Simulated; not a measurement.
H2BO3, charge -1, singlet, at a GFN2-xTB geometry (a state made from the parent by changing its charge) (a gas-phase anion, which may not be bound at this level). Base run: MP2/6-31G.

Input for the program:
Input:
```yaml
crystal:
  periodic: [false, false, false]
  atoms:
    - {symbol: O, position_ang: [1.38853713, -0.51590583, 0.01051031]}
    - {symbol: B, position_ang: [0.20908749, -0.07768568, 0.00158265]}
    - {symbol: O, position_ang: [-1.00172711, -0.92452147, -0.01805196]}
    - {symbol: O, position_ang: [-0.15521681, 1.35437970, 0.00929466]}
    - {symbol: H, position_ang: [-1.79094674, -0.38149600, -0.00178848]}
    - {symbol: H, position_ang: [-1.10723642, 1.45830523, -0.02014885]}
basis:
  gaussian:
    orbitals: 6-31G
total_charge: -1
magnetization: {spin_polarized: false}
correlation: {method: mp2}
```

The base run was repeated with changes; each row names its change, and settings that it needs were set with it.

| change | basis functions | E (Eh) | MP2 correlation (Eh) |
|---|---|---|---|
| base | 40 | -250.88546 | -0.42543 |
| basis = STO-3G | 22 | -247.15993 | -0.15591 |
| basis = 3-21G | 40 | -249.57484 | -0.40672 |
| basis = def2-SV(P) | ? | ? | ? |
| basis = 6-31G* | ? | ? | ? |
| basis = pc-1 | 66 | -251.16293 | -0.65044 |
| basis = cc-pVDZ | 66 | -251.22951 | -0.64926 |
| basis = 6-31G** | ? | ? | ? |
| basis = aug-cc-pVDZ | 110 | -251.32514 | -0.70339 |
| basis = cc-pVTZ | 148 | -251.50939 | -0.83395 |
| basis = pcseg-2 | 148 | -251.50047 | -0.81982 |
| basis = pc-2 | 148 | -251.50309 | -0.81601 |
| basis = def2-QZVPP | ? | ? | ? |

Question: Fill in the missing entries.

Answer: 
- basis = def2-SV(P), basis functions: 60
- basis = def2-SV(P), E (Eh): -250.97880
- basis = def2-SV(P), MP2 correlation (Eh): -0.63070
- basis = 6-31G*, basis functions: 64
- basis = 6-31G*, E (Eh): -251.17317
- basis = 6-31G*, MP2 correlation (Eh): -0.62180
- basis = 6-31G**, basis functions: 70
- basis = 6-31G**, E (Eh): -251.19794
- basis = 6-31G**, MP2 correlation (Eh): -0.63352
- basis = def2-QZVPP, basis functions: 288
- basis = def2-QZVPP, E (Eh): -251.60548
- basis = def2-QZVPP, MP2 correlation (Eh): -0.90044

Totals compare only among sets that treat the same electrons; sets with core potentials leave the core out.

A gas-phase anion may not be bound at this level; its values then depend on the basis.
